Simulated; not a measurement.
Isolated molecules relaxed with PBE0-D4/def2-TZVP; ΔE leaves out vibrations. CBS: MP2 limit from def2 TZ/QZ plus the TZ coupled-cluster correction, frozen cores. This one scheme is used for every species. DFT in def2-TZVPP. B3LYP here is the variant with VWN-RPA as its local correlation; programs differ in this. Each species was taken in one conformer, which may not be the lowest.

Reaction (formal hydrolysis of a C–N bond): `NC(O)(O)[SiH2]F` + H₂O → `OC(O)(O)[SiH2]F` + NH₃

Question: Is it downhill or uphill in electronic energy at CCSD(T)/CBS, and by how much? (An estimate is asked.)

Answer: Computed: Nearly level: ΔE = -0.4 kJ/mol.

Question: What do these levels give: PBE-D4, PBE0-D4, B3LYP-D4, HF/def2-TZVPP, MP2/def2-TZVPP, CCSD/CBS(def2)? (An estimate is asked.)

Answer: Computed: PBE-D4 -4.7, PBE0-D4 -3.7, B3LYP-D4 -5.3, HF/def2-TZVPP -11.7, MP2/def2-TZVPP 0.6, CCSD/CBS(def2) -0.9 kJ/mol.

Largest T1 diagnostic among the species: 0.012.

The D4 term adds +3.4 kJ/mol with B3LYP and +1.8 kJ/mol with PBE0; it sums over pairs of atoms, weighted by their polarisabilities, and B3LYP, whose exchange is more repulsive, gets the larger term. In def2-TZVPP, CCSD(T) changes the Hartree–Fock value by +8.5 kJ/mol (the triples alone add +0.5 kJ/mol) and MP2 changes it by +12.3 kJ/mol.

Wall-clock times of runs on species here (3 to 12 atoms): PBE0-D4/def2-TZVPP single point (4 runs), 0.2 to 8.5 s each; CCSD(T)/def2-TZVPP single point (4 runs), 0.3 s to 7.5 min each. They ran on 2 to 4 threads of various AMD EPYC and Intel Xeon processors (where recorded). Some hosts were shared, and the program was a development build.
